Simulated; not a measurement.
Input:

Input:
```yaml
crystal:
  periodic: [false, false, false]
  atoms:
    - {symbol: C, position_ang: [-1.64689942, -0.75780096, 0.66812012]}
    - {symbol: C, position_ang: [-0.45192723, 0.18576980, 0.66047501]}
    - {symbol: O, position_ang: [-0.72986466, 1.40683897, -0.00022564]}
    - {symbol: C, position_ang: [0.73744896, -0.44877477, -0.04107498]}
    - {symbol: F, position_ang: [1.81690886, 0.38291310, -0.01106905]}
    - {symbol: F, position_ang: [0.45756909, -0.70903630, -1.35158376]}
    - {symbol: H, position_ang: [-1.40281960, -1.70258676, 1.15859310]}
    - {symbol: H, position_ang: [-1.97170223, -0.96286638, -0.35165578]}
    - {symbol: H, position_ang: [-2.47648915, -0.30702054, 1.21616471]}
    - {symbol: H, position_ang: [-0.11987733, 0.37249152, 1.69151831]}
    - {symbol: H, position_ang: [-1.51749609, 1.79654677, 0.39250015]}
    - {symbol: H, position_ang: [1.02526641, -1.39133212, 0.43343908]}
basis:
  gaussian:
    orbitals: aug-cc-pVDZ
total_charge: 1
magnetization: {spin_polarized: true, initial_magnetization: 1}
correlation: {method: ccsd_t, electrons: outside_noble_gas}
```

Q: Which total energy does the run end on?

A: -391.59848 Eh (CCSD(T)/aug-cc-pVDZ). The basis has 192 functions.

This state (charge 1, doublet) is run at the relaxed geometry of the species with charge 0 and multiplicity 1.
